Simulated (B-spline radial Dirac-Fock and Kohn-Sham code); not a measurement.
**Binding energies of Cm⁵⁴⁺**

System: the Cm⁵⁴⁺ ion, [Kr] 4d6; nuclear rms radius 5.8153 fm (A = 247).

Model: ΔSCF Dirac-Fock with Breit, self-energy and vacuum polarisation, finite nucleus, configuration average. Program: a radial B-spline solver. The model has no electron correlation. Energies are counted from the vacuum level.

All terms are in eV, carry their sign (relaxation lowers the binding energy) and add up to the binding energy; ⟨r⟩ is the mean radius of the orbital in the initial state.

| subshell | −ε (Koopmans) | relaxation | Breit | self-energy | vacuum polarisation | binding energy | ⟨r⟩ (bohr) |
| --- | --- | --- | --- | --- | --- | --- | --- |
| K (1s) | 132061.0 | -73.02 | -559.82 | -406.85 | 108.32 | 131129.6 | 0.013 |
| L1 (2s) | 27578.6 | -30.59 | -72.63 | -68.60 | 17.74 | 27424.5 | 0.053 |
| L2 (2p1/2) | 26707.8 | -36.46 | -118.80 | -7.54 | 2.44 | 26547.5 | 0.043 |
| L3 (2p3/2) | 21960.8 | -29.85 | -62.03 | -6.42 | -0.51 | 21862.0 | 0.053 |
| M1 (3s) | 9188.8 | -8.57 | -15.88 | -16.50 | 4.27 | 9152.1 | 0.136 |
| M2 (3p1/2) | 8799.5 | -9.75 | -25.71 | -2.28 | 0.66 | 8762.4 | 0.128 |
| M3 (3p3/2) | 7655.5 | -7.70 | -13.02 | -1.83 | -0.16 | 7632.8 | 0.146 |
| M4 (3d3/2) | 7059.6 | -10.19 | -11.45 | 0.96 | -0.18 | 7038.8 | 0.126 |
| M5 (3d5/2) | 6834.0 | -9.37 | -7.84 | 0.40 | -0.17 | 6817.0 | 0.131 |
| N1 (4s) | 4178.7 | -1.42 | -5.07 | -5.28 | 1.37 | 4168.3 | 0.278 |
| N2 (4p1/2) | 3996.2 | -1.58 | -7.99 | -0.71 | 0.22 | 3986.2 | 0.274 |
| N3 (4p3/2) | 3626.6 | -1.23 | -3.96 | -0.60 | -0.05 | 3620.8 | 0.301 |
| N4,5 (4d) | 3316.7 | -1.35 | -2.64 | 0.18 | -0.05 | 3312.8 | 0.296 |

For the deepest level, K (1s), the Breit terms make up -0.427 % of the binding energy, QED -0.228 % and orbital relaxation -0.056 %.

Going to the tabulated ground configuration of the next ion removes an electron from N4,5 (4d), computed at 3312.8 eV. NIST lists 3284 ± 5 eV as the ionisation energy of this species (theoretical), -28.79 eV from the computed value. Where a p, d or f shell is open in either ion the computed value averages over both j values and all terms, while the table refers to the lowest levels; that difference holds spin-orbit splitting (largest in heavy or highly charged ions), term energies where several electrons share open shells, and correlation, and it can reach 10 % or more.
